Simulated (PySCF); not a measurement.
**TDDFT excited states: C5H4N4**

Species: C5H4N4.
Geometry (GFN2-xTB, Å), atoms numbered from 1 in this order:
```
atom  x, y, z in Å
C1    -2.1417    0.1774    0.2879
C2    -0.7570   -0.2904    0.0145
C3     0.3522    0.5549    0.0966
C4     1.5761   -0.0431   -0.1923
C5     2.7828    0.7078   -0.1458
N6     3.7277    1.3517   -0.0970
N7     1.6480   -1.3409   -0.5228
N8     0.5806   -2.0456   -0.5741
N9    -0.5909   -1.5688   -0.3213
H10   -2.2129    0.5645    1.3033
H11   -2.8363   -0.6478    0.1632
H12   -2.4049    0.9835   -0.3955
H13    0.2719    1.5973    0.3656
```

Computed, not measured: TDDFT B3LYP/def2-SVPD, vertical, gas phase, core orbitals frozen in the response in PySCF 2.14.0, density-fitted response routines.

| state | λ (nm) | E (eV) | f | symmetry | main configurations (H = HOMO, L = LUMO) |
| --- | --- | --- | --- | --- | --- |
| S1 | 421.8 | 2.94 | 0.0008 | – | H→L (99%) |
| S2 | 368.1 | 3.37 | 0.0028 | A″ | H→L+1 (100%) |
| S3 | 324.8 | 3.82 | 0.0012 | – | H-1→L (99%) |
| S4 | 293.5 | 4.22 | 0.0020 | – | H-1→L+1 (99%) |
| S5 | 227.6 | 5.45 | 0.017 | A′ | H-3→L (47%), H-2→L+1 (30%), H-2→L (15%) |
| S6 | 211.8 | 5.85 | 0.154 | A′ | H-2→L (68%), H-3→L (15%) |
| S7 | 208.4 | 5.95 | 0.0000 | – | H-4→L (97%) |
| S8 | 197.0 | 6.29 | 0.0077 | A′ | H→L+3 (69%), H-2→L+1 (20%) |

Triplets, Tamm–Dancoff:

| state | E (eV) | λ (nm) | main configurations (H = HOMO, L = LUMO) |
| --- | --- | --- | --- |
| T1 | 2.34 | 529.0 | H→L (62%), H→L+1 (31%) |
| T2 | 2.75 | 451.3 | H→L+1 (62%), H→L (33%) |
| T3 | 3.43 | 361.5 | H-1→L (94%) |

The lowest singlet lies at 2.94 eV (422 nm, visible) and is very weak; its leading configuration is HOMO→LUMO (99%). The strongest level in the table is S6 at 5.85 eV (212 nm, f = 0.154). Löwdin shares by element: HOMO nitrogen 86% or more, carbon 5% or more; LUMO carbon 35% or more, nitrogen 30% or more (atoms not listed hold the other 35%). The oscillator strengths of these states sum to 0.185; summed over the whole spectrum of an exact calculation they would give the number of electrons, 62 (Thomas–Reiche–Kuhn). Orbital energies (eV): HOMO-3 -9.56, HOMO-2 -9.33, HOMO-1 -8.27, HOMO -7.30, LUMO -3.15, LUMO+1 -2.61, LUMO+2 -0.11. Weighted by f, the mean energy of these states is 5.75 eV. S1 lies in the visible range (380 to 750 nm), at 422 nm, f = 0.0008; light of that wavelength is violet, and its complementary colour is yellow-green; a Tamm–Dancoff triplet lies at 529 nm, without intensity as long as spin–orbit coupling is left out. Symmetry labels in Cs follow from the direction of the transition dipole and are given only for states with f of 0.002 or more. Only the lowest 8 singlets were computed, as vertical energies without vibronic structure.

Cost: about 80 s of CPU time on one thread; the machine was shared, so the figure is rough.
